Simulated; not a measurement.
Someone proposes this structure and relaxes it. Ge6, start arrangement: linear chain.

```xyz
6

Ge     0.0000     0.0000    -5.9458
Ge     0.0000     0.0000    -3.5675
Ge     0.0000     0.0000    -1.1892
Ge     0.0000     0.0000     1.1892
Ge     0.0000     0.0000     3.5675
Ge     0.0000     0.0000     5.9458
```
Charge 0, spin multiplicity 1.

Calculation: PBE0/def2-SVP, restricted.

After 6 energy evaluations the energy has fallen by 14.8 kcal/mol and the network of the start is kept, and the end is a linear chain Ge–Ge–Ge–Ge–Ge–Ge. The end point (D∞h): saddle of order 3 or more (170i, 86i, 55i, 25i cm⁻¹; values under 40i may be noise). The lowest imaginary mode moves mainly Ge4, Ge3. The symmetry of the start probably held the run here.
Followed downhill from there, the structure relaxes by a further 124.4 kcal/mol and now the atoms rearrange to a network that is planar, 9 bonds (2 Ge with 2 neighbours, 2 Ge with 3 neighbours, 2 Ge with 4 neighbours). Newly counted as bonds: Ge1–Ge3 (4.49 → 2.34 Å), Ge2–Ge4 (4.43 → 2.59 Å), Ge3–Ge5 (4.43 → 2.59 Å), Ge4–Ge6 (4.49 → 2.34 Å). The end point (C2h): not proven a minimum (small imaginary modes left: 25i cm⁻¹).

Final geometry:
```xyz
6

Ge     0.0000    -0.7366    -3.0747
Ge     0.0000     1.3963    -1.8054
Ge     0.0000    -1.0084    -0.7526
Ge     0.0000     1.0084     0.7526
Ge     0.0000    -1.3963     1.8054
Ge     0.0000     0.7366     3.0747
```

Another start of this set ends 37.3 kcal/mol lower at this level (three-dimensional, 8 bonds (4 Ge with 2 neighbours, 2 Ge with 4 neighbours); D4h). The multiplicity was held at 1; other spin states were not compared, and one may lie lower. At the first point: This linear structure has bending modes that are not degenerate, as happens for one component of a Π or Δ state; one real determinant describes such a state only in part, and the triplet of the same configuration is expected lower. Bonds are judged by distance (1.2 times the sum of covalent radii, 1.32 for bridging hydrogen, 1.5 where pieces are held stiffly; atoms across a flat four-ring of two O, N, S or halogen bridges, and doubly bridged s-block atoms, are not joined).
